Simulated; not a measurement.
Consider the ligand exchange at a Zn–O bond: `[CH3][Zn][O][AlH][NH2]` + `F[Si](F)(F)S` → `[CH3][Zn][S][Si](F)(F)F` + `[NH2][AlH][OH]`.

Computed with an electronic-structure code on PBE0-D4/def2-TZVP structures; ΔE is electronic, products minus reactants. CCSD(T)/CBS is the MP2 limit (def2-TZVPP, def2-QZVPP) plus CCSD(T) − MP2 in def2-TZVPP, frozen cores. This one scheme is used for every species. Functionals use def2-TZVPP. Scalar relativity is left out up to krypton. One conformer a species, not always the lowest.

| level | ΔE (kJ/mol) | difference from CCSD(T)/CBS |
| --- | --- | --- |
| LDA (SPW92) | -56.2 | 0.5 |
| BLYP-D4 | -49.8 | 6.9 |
| r2SCAN-D4 | -58.6 | -1.9 |
| B97M-V | -55.6 | 1.1 |
| ωB97X-V | -56.2 | 0.5 |
| revPBE | -56.3 | 0.4 |
| PBE0 | -63.2 | -6.5 |
| CAM-B3LYP | -48.0 | 8.7 |
| RPA@PBE/def2-TZVPP | -44.3 | 12.4 |
| HF/def2-SVP | -59.3 | -2.6 |
| MP2/def2-SVP | -47.5 | 9.2 |
| CCSD/def2-SVP | -46.1 | 10.6 |
| HF/def2-TZVPP | -60.3 | -3.6 |
| CCSD(T)/def2-TZVPP | -51.5 | 5.2 |
| HF/CBS(def2) | -56.7 | 0.0 |
| MP2/CBS(def2) | -57.3 | -0.6 |
| CCSD(T)/CBS | -56.7 | 0 |

Largest T1 diagnostic among the species: 0.015.

At CCSD(T), def2-SVP lies +10.9 kJ/mol from the extrapolated value and def2-TZVPP +5.2 kJ/mol. Leaving LDA and LC-ωPBE aside and taking each functional with its dispersion term where it has one, the values, not all of them listed here, spread over 16.2 kJ/mol, from HSE06-D4 to BLYP-D4.

CCSD(T)/CBS has its own doubt, a few kJ/mol, so smaller differences from it don't rank the levels.

Wall times of runs on species here (6 to 11 atoms): BLYP-D4/def2-TZVPP single point (4 runs), 1.3 to 2.4 s each on 2 to 4 threads, plus one NVIDIA H100 GPU for one of the runs; PBE0-D4/def2-TZVP vibrational analysis (4 runs), 62 s to 2.6 min each on 2 to 4 threads, plus one NVIDIA H100 GPU for one of the runs. They ran on AMD EPYC 7B13 or AMD EPYC 7R13 (where recorded). Some hosts and some GPUs were shared with other jobs. The program was a development build.
